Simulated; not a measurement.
Values are calculated unless marked as measured or tabulated.
No II, configuration [Rn] 5f14 7s1.

Code: a radial shooting solver on a logarithmic mesh with Libxc functionals. Model: Dirac Kohn-Sham, PW91, spin-unpolarised, spherical densities, point nucleus.

Energy parts (hartree):
| part | energy |
|---|---|
| total | -36814.5117 |
| kinetic | 48539.9262 |
| electron-nucleus | -98263.0059 |
| Hartree | 13495.3575 |
| exchange-correlation | -586.7895 |

Orbitals (lengths in bohr, moments of r in powers of bohr; r(90%) holds 90 % of the orbital's charge):
orbital  occ.  eigenvalue (hartree)  r(90%)      <r^2>
1s1/2       2             -5512.985  0.0217  0.0001916
2s1/2       2             -1072.539  0.0762   0.002774
2p1/2       2             -1036.716  0.0654   0.001864
2p3/2       4             -797.7981  0.0810   0.003020
3s1/2       2             -279.2953   0.185    0.01808
3p1/2       2             -263.1784   0.178    0.01608
3p3/2       4             -206.6430   0.207    0.02210
3d3/2       4             -182.5347   0.184    0.01636
3d5/2       6             -171.8768   0.191    0.01792
4s1/2       2             -75.29745   0.386    0.08222
4p1/2       2             -67.85507   0.387    0.08104
4p3/2       4             -52.37022   0.441     0.1064
4d3/2       4             -40.99640   0.442     0.1031
4d5/2       6             -38.28849   0.457     0.1107
4f5/2       6             -23.29923   0.448    0.09902
4f7/2       8             -22.53815   0.455     0.1025
5s1/2       2             -17.57248   0.769     0.3328
5p1/2       2             -14.47974   0.797     0.3538
5p3/2       4             -10.40088   0.915     0.4657
5d3/2       4              -5.97256    1.02     0.5581
5d5/2       6              -5.37618    1.06     0.6039
5f5/2       6              -0.51367    1.67      1.331
5f7/2       8              -0.42787    1.76      1.467
6s1/2       2              -2.59841    1.72      1.631
6p1/2       2              -1.68053    1.95      2.050
6p3/2       4              -1.07247    2.41      3.075
6d3/2       0              -0.23759    4.69      10.25
6d5/2       0              -0.21479    5.10      12.07
7s1/2       1              -0.36177    4.98      13.08
7p1/2       0              -0.22508    6.41      21.26
7p3/2       0              -0.18178    7.42      29.49

The highest occupied level is 7s1/2 at -9.844 eV. The density falls to 0.001 e/bohr^3 at r = 4.29 bohr.

Run time: the run behind this took 0.28 s (wall time) on one thread (processor not recorded).
